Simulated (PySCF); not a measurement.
# Fine-structure interval of Ac⁵²⁺ by level of theory

Ac⁵²⁺ [Kr] 4d1 [4d3/2^1, M_J = 3/2] → Ac⁵²⁺ [Kr] 4d1 [4d5/2^1, M_J = 5/2], as a difference of total energies. All numbers are calculated (PySCF 2.14, the two-component X2C-1e Hamiltonian, in an uncontracted even-tempered set (16 s from 8 bohr⁻², ratio 2.8; 14 p from 10 bohr⁻², ratio 2.8; 9 d from 10 bohr⁻², ratio 2.8; 3 f from 37 bohr⁻², ratio 3)). Correlated levels: [Ar] 3d10 frozen; the 94 highest virtual spinors dropped. "Screened" scales the spin-orbit matrix elements by Boettger's factors to mimic the two-electron term; Breit and QED terms are absent.

```
                    method  fine-structure interval (cm⁻¹)
 GHF (screened spin-orbit)                          428870
GMP2 (screened spin-orbit)                          429930
     GHF (bare spin-orbit)                          483910
```
